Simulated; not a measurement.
Correlation energies from several functionals, in hartree. Species: Rn53+ [Ar] 3d10 4s2 4p3; Kr [Kr]; S+ [Ne] 3s2 3p3. Calculated with a radial shooting solver on a logarithmic mesh with Libxc functionals: non-relativistic Kohn-Sham, exchange-only PBE, spin-polarised, spherical densities, point nucleus. Every spin shell is full or empty, so the densities are truly spherical. Functionals are evaluated on that one density, not self-consistently.

[
 {"functional": "PW92", "Rn53+": "-4.2150", "Kr": "-3.2665", "S+": "-1.1559"},
 {"functional": "PZ", "Rn53+": "-4.2215", "Kr": "-3.2647", "S+": "-1.1504"},
 {"functional": "Chachiyo", "Rn53+": "-4.1818", "Kr": "-3.2189", "S+": "-1.1325"},
 {"functional": "PBE", "Rn53+": "-1.8968", "Kr": "-1.7610", "S+": "-0.53991"},
 {"functional": "LYP", "Rn53+": "-1.8676", "Kr": "-1.7484", "S+": "-0.58823"},
 {"functional": "P86", "Rn53+": "-2.4788", "Kr": "-2.0036", "S+": "-0.61383"},
 {"functional": "PW91", "Rn53+": "-2.1798", "Kr": "-1.9086", "S+": "-0.59494"},
 {"functional": "OP (B88)", "Rn53+": "-1.8089", "Kr": "-1.6873", "S+": "-0.56262"},
 {"functional": "B95", "Rn53+": "-2.8015", "Kr": "-2.1093", "S+": "-0.62881"}
]

Timing: 3 timed runs behind this needed 0.13 to 0.18 s of wall time each, on one thread (processor not recorded).
